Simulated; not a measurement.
## Nudged elastic band run: C$_{2}$H$_{8}$AlF

The input (input.yaml):

```yaml
crystal:
  periodic: [false, false, false]
  atoms:
    - { symbol: Al, position_ang: [0.00159, -0.263328, -0.065365] }
    - { symbol: F, position_ang: [-0.003493, -0.716773, 1.540445] }
    - { symbol: C, position_ang: [1.747439, -0.069401, -0.9178] }
    - { symbol: H, position_ang: [2.172937, -1.051251, -1.164347] }
    - { symbol: H, position_ang: [1.693591, 0.502542, -1.851581] }
    - { symbol: H, position_ang: [2.467249, 0.427358, -0.256447] }
    - { symbol: C, position_ang: [-1.743757, -0.057967, -0.917195] }
    - { symbol: H, position_ang: [-2.354536, -0.961302, -0.794333] }
    - { symbol: H, position_ang: [-2.309854, 0.764487, -0.461038] }
    - { symbol: H, position_ang: [-1.666455, 0.148847, -1.990809] }
    - { symbol: H, position_ang: [0.080545, 2.359107, 0.697375] }
    - { symbol: H, position_ang: [0.060545, 2.000579, 1.350794] }
basis:
  gaussian: { orbitals: "6-31G*" }
hamiltonian:
  xc: pbe0
  dispersion: d4
neb:
  order_check: false
  images: 5
  f_tol: 0.2
  max_iterations: 60
  final_atoms:
    - { symbol: Al, position_ang: [0.00378496, -0.24010305, -0.03268869] }
    - { symbol: F, position_ang: [0.00373621, -0.66154284, 1.58213771] }
    - { symbol: C, position_ang: [1.74627051, -0.11080137, -0.90441482] }
    - { symbol: H, position_ang: [2.1605285, -1.10834308, -1.1011192] }
    - { symbol: H, position_ang: [1.69420241, 0.41382023, -1.86555657] }
    - { symbol: H, position_ang: [2.47441483, 0.41157063, -0.27248729] }
    - { symbol: C, position_ang: [-1.74088332, -0.03281201, -0.88456952] }
    - { symbol: H, position_ang: [-2.19227849, -1.01112955, -1.09482003] }
    - { symbol: H, position_ang: [-2.44449836, 0.5042189, -0.23760393] }
    - { symbol: H, position_ang: [-1.67783288, 0.5057842, -1.83710592] }
    - { symbol: H, position_ang: [0.06026734, 2.35816438, 0.56792224] }
    - { symbol: H, position_ang: [0.05808929, 2.05407157, 1.25000501] }
  initial_path:
    images:
      - { positions_ang: [[0.00159, -0.263328, -0.065365], [-0.003493, -0.716773, 1.540445], [1.747439, -0.069401, -0.9178], [2.172937, -1.051251, -1.164347], [1.693591, 0.502542, -1.851581], [2.467249, 0.427358, -0.256447], [-1.743757, -0.057967, -0.917195], [-2.354536, -0.961302, -0.794333], [-2.309854, 0.764487, -0.461038], [-1.666455, 0.148847, -1.990809], [0.080545, 2.359107, 0.697375], [0.060545, 2.000579, 1.350794]] }
      - { positions_ang: [[0.00116841, -0.17721833, -0.0446516], [-0.00159283, -0.48799691, 1.70583521], [1.73343121, -0.0439341, -0.94177519], [2.126848, -1.04651783, -1.1673202], [1.65176245, 0.5107529, -1.88791616], [2.47005208, 0.46408744, -0.30162193], [-1.73136562, -0.03611969, -0.94031998], [-2.32527025, -0.94940704, -0.78571404], [-2.31001679, 0.80415766, -0.53057944], [-1.61292994, 0.12321024, -2.01931852], [0.0818913, 2.15628271, 0.66663125], [0.06182299, 1.76560096, 1.41644962]] }
      - { positions_ang: [[0.00074681, -0.09110866, -0.02393821], [0.00030734, -0.25922081, 1.87122541], [1.71942341, -0.0184672, -0.96575039], [2.080759, -1.04178466, -1.1702934], [1.60993389, 0.51896379, -1.92425132], [2.47285516, 0.50081688, -0.34679687], [-1.71897425, -0.01427238, -0.96344496], [-2.29600449, -0.93751209, -0.77709508], [-2.31017958, 0.84382831, -0.60012088], [-1.55940488, 0.09757348, -2.04782804], [0.0832376, 1.95345841, 0.6358875], [0.06310098, 1.53062291, 1.48210524]] }
      - { positions_ang: [[0.00032522, -0.00499898, -0.00322481], [0.00220751, -0.03044472, 2.03661562], [1.70541562, 0.0069997, -0.98972558], [2.03467, -1.03705149, -1.17326661], [1.56810534, 0.52717469, -1.96058648], [2.47565824, 0.53754633, -0.3919718], [-1.70658287, 0.00757493, -0.98656995], [-2.26673874, -0.92561713, -0.76847611], [-2.31034237, 0.88349897, -0.66966232], [-1.50587982, 0.07193672, -2.07633756], [0.0845839, 1.75063412, 0.60514375], [0.06437898, 1.29564487, 1.54776086]] }
      - { positions_ang: [[0.00147847, -0.083367, -0.01304611], [0.00271708, -0.24081076, 1.88512298], [1.71903392, -0.03226732, -0.96128866], [2.07662283, -1.06081535, -1.14921747], [1.6101377, 0.48938987, -1.92890984], [2.47524377, 0.49555443, -0.35214363], [-1.71801636, -0.00588738, -0.9525698], [-2.24191866, -0.95412127, -0.87725742], [-2.35506103, 0.75707228, -0.52564286], [-1.56319751, 0.21655255, -1.99659368], [0.07647838, 1.95314421, 0.59273658], [0.06228241, 1.54845377, 1.44850891]] }
      - { positions_ang: [[0.00263171, -0.16173503, -0.0228674], [0.00322664, -0.4511768, 1.73363035], [1.73265221, -0.07153435, -0.93285174], [2.11857566, -1.08457922, -1.12516834], [1.65217005, 0.45160505, -1.89723321], [2.4748293, 0.45356253, -0.31231546], [-1.72944984, -0.0193497, -0.91856966], [-2.21709857, -0.98262541, -0.98603873], [-2.39977969, 0.63064559, -0.38162339], [-1.62051519, 0.36116838, -1.9168498], [0.06837286, 2.15565429, 0.58032941], [0.06018585, 1.80126267, 1.34925696]] }
      - { positions_ang: [[0.00378496, -0.24010305, -0.03268869], [0.00373621, -0.66154284, 1.58213771], [1.74627051, -0.11080137, -0.90441482], [2.1605285, -1.10834308, -1.1011192], [1.69420241, 0.41382023, -1.86555657], [2.47441483, 0.41157063, -0.27248729], [-1.74088332, -0.03281201, -0.88456952], [-2.19227849, -1.01112955, -1.09482003], [-2.44449836, 0.5042189, -0.23760393], [-1.67783288, 0.5057842, -1.83710592], [0.06026734, 2.35816438, 0.56792224], [0.05808929, 2.05407157, 1.25000501]] }
```

Launched with:

```bash
$ dft run input.yaml --threads 1 --pin off --max-ram 2048MiB --backend cpu --events-out ev --progress --plain --runs-dir out
```

Output, in part (warnings, iteration lines, the closing report on the highest movable image, with atoms numbered from 0):

```
NEB end point (image 0): max|allowed force component| = 1.200e-2 eV/Å (the criterion of neb.relax_end_points is 4.000e-2)
NEB end point (image 6): max|allowed force component| = 2.031e-2 eV/Å (the criterion of neb.relax_end_points is 4.000e-2)
WARN: NEB: the barrier is in doubt: the path turns back at the climbing image. Check it with more images (neb.images), a lower neb.f_tol or relaxed end points
NEB iter   1: max|band force component| = 3.092e0 eV/Å  barrier→ = 1.8529 eV  barrier← = 1.8546 eV  Δτ_max = 0.2000 Å  (166 SCF iters)
NEB iter   2: max|band force component| = 2.706e0 eV/Å  barrier→ = 1.0744 eV  barrier← = 1.0762 eV  Δτ_max = 0.2000 Å  (131 SCF iters)
NEB iter   3: max|band force component| = 1.616e0 eV/Å  barrier→ = 0.6734 eV  barrier← = 0.6752 eV  Δτ_max = 0.1942 Å  (130 SCF iters)
NEB iter   4: max|band force component| = 1.216e0 eV/Å  barrier→ = 0.3863 eV  barrier← = 0.3880 eV  Δτ_max = 0.1978 Å  (117 SCF iters)
NEB iter   5: max|band force component| = 1.640e0 eV/Å  barrier→ = 0.2208 eV  barrier← = 0.2225 eV  Δτ_max = 0.0997 Å  (121 SCF iters)
NEB iter   6: max|band force component| = 5.098e-1 eV/Å  barrier→ = 0.1198 eV  barrier← = 0.1215 eV  CI = image 3  Δτ_max = 0.1585 Å  (117 SCF iters)
NEB iter   7: max|band force component| = 3.977e-1 eV/Å  barrier→ = 0.0419 eV  barrier← = 0.0437 eV  CI = image 3  Δτ_max = 0.1005 Å  (118 SCF iters)
NEB iter   8: max|band force component| = 1.918e-1 eV/Å  barrier→ = 0.0181 eV  barrier← = 0.0198 eV  CI = image 3  Δτ_max = 0.0000 Å  (233 SCF iters)
Total energy: -11511.08100403 eV, -423.0244244071 hartree
Atom 0 at     0.001665    -0.127584     0.006105 Å, force     0.015727    -0.107151    -0.008340 eV/Å
Atom 1 at    -0.007656    -0.453861     1.647817 Å, force    -0.015842    -0.010102    -0.040180 eV/Å
Atom 2 at     1.742600    -0.065170    -0.877568 Å, force    -0.036846     0.093972     0.037881 eV/Å
Atom 3 at     1.993726    -1.046842    -1.296351 Å, force     0.043721    -0.032465    -0.030517 eV/Å
Atom 4 at     1.749056     0.649187    -1.711447 Å, force     0.009200    -0.035002     0.012802 eV/Å
Atom 5 at     2.549773     0.211583    -0.188470 Å, force    -0.021085    -0.024003    -0.023620 eV/Å
Atom 6 at    -1.733532    -0.054729    -0.890354 Å, force     0.045822     0.098681     0.094594 eV/Å
Atom 7 at    -2.212623    -1.041005    -0.864318 Å, force    -0.042464    -0.004788    -0.051776 eV/Å
Atom 8 at    -2.420691     0.644159    -0.395394 Å, force     0.018146    -0.048248    -0.000224 eV/Å
Atom 9 at    -1.645631     0.253033    -1.938169 Å, force    -0.018125    -0.046002    -0.026546 eV/Å
Atom 10 at     0.073919     2.249070     0.515684 Å, force    -0.005162    -0.079009     0.143626 eV/Å
Atom 11 at     0.055194     1.865056     1.162165 Å, force     0.006909     0.194118    -0.107698 eV/Å
Dipole moment:    -0.000124     0.184989    -0.318747 e Å
```

The run converged. The threshold of 0.2 eV/Å is loose, so the images may lie well off the minimum-energy path. The order of the point at the top wasn't checked.

Final band:

```tsv
image	path coordinate (Å)	energy (eV)
0	0.00	0.000
1	0.31	-0.001
2	0.61	0.002
3	0.92	0.018
4	1.38	0.002
5	1.84	-0.001
6	2.30	-0.002
```

The run took 86 s on 1 thread of Intel(R) Xeon(R) 6975P-C (Granite Rapids) (shared host), peak memory 0.18 GiB.
